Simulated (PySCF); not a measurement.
Two structures of CH8FNSi, singlet, reached by relaxing down either side of one saddle point (PBE0-D4/def2-TZVP). Energies are electronic, without zero-point energy. Program: PySCF 2.14 with density fitting (its default auxiliary sets; JK sets also for MP2 and CCSD(T)). Basis: def2-TZVPP and def2-QZVPP. Cores are frozen in the correlated methods. Extrapolation: Hartree–Fock as exp(−7.88 √X), correlation as X^−2.97. First:

```
atom    x (Å)    y (Å)    z (Å)
 Si1   0.0020   0.7006   0.6823
  C2   0.5721  -1.0306   1.0331
  H3  -1.3684   0.9644   1.1888
  H4   0.9297   1.6923   1.2989
  N5  -0.1055   0.9059  -1.0641
  H6  -0.9235  -0.4417  -1.6081
  F7  -1.3637  -1.2601  -1.8507
  H8   0.6043  -1.2145   2.1096
  H9   1.5755  -1.2028   0.6353
 H10  -0.1081  -1.7499   0.5718
 H11   0.7773   0.8874  -1.5601
 H12  -0.6191   1.7232  -1.3691
```

Second:

Si1  (-1.044, 1.305, 0.148)
C2  (1.397, -2.236, 0.598)
H3  (-2.173, 1.804, 0.963)
H4  (0.236, 1.212, 0.884)
N5  (-0.829, 2.349, -1.169)
H6  (0.430, -1.954, 0.183)
F7  (-1.432, -0.202, -0.252)
H8  (1.477, -1.860, 1.618)
H9  (2.195, -1.807, -0.009)
H10  (1.491, -3.321, 0.604)
H11  (0.014, 2.351, -1.719)
H12  (-1.609, 2.732, -1.678)
(Å)

**Question.** Which bonds change from the first to the second?

**Answer.** CH₇NSi ([CH3][SiH2][NH2]) + HF → SiNH₄F ([NH2][SiH2][F]) + CH₄; bonds formed: Si1–F7, C2–H6; bonds broken: Si1–C2, H6–F7.

**Question.** Give the saddle point's structure and its height above each. (To be estimated.)

**Answer.** Computed: 41.34 kcal/mol above the first and 69.09 kcal/mol above the second (CCSD(T) at an estimated basis limit (MP2 extrapolated from triple and quadruple zeta, plus CCSD(T) − MP2 in triple zeta)).
Si1  (-0.143, 0.675, 0.280)
C2  (0.584, -1.280, 0.551)
H3  (-0.997, 1.019, 1.437)
H4  (1.215, 1.178, 0.670)
N5  (-0.262, 1.374, -1.257)
H6  (-0.642, -1.050, 0.090)
F7  (-1.647, -0.503, -0.285)
H8  (0.873, -1.129, 1.592)
H9  (1.450, -1.235, -0.105)
H10  (0.189, -2.306, 0.493)
H11  (0.428, 2.018, -1.597)
H12  (-1.048, 1.240, -1.868)
(Å)

No T1 diagnostic of these runs exceeds 0.012.

Labels in which every atom is bracketed show which atoms are joined, not bond orders.

For scale, one of the runs: CCSD(T)/def2-TZVPP, 247 basis functions, launched by `OMP_NUM_THREADS=4 python run.py`. Time: 7.4 min of wall clock on 4 CPU threads of an AMD EPYC 9R45; the host was shared. Peak host memory: 5.4 GiB.
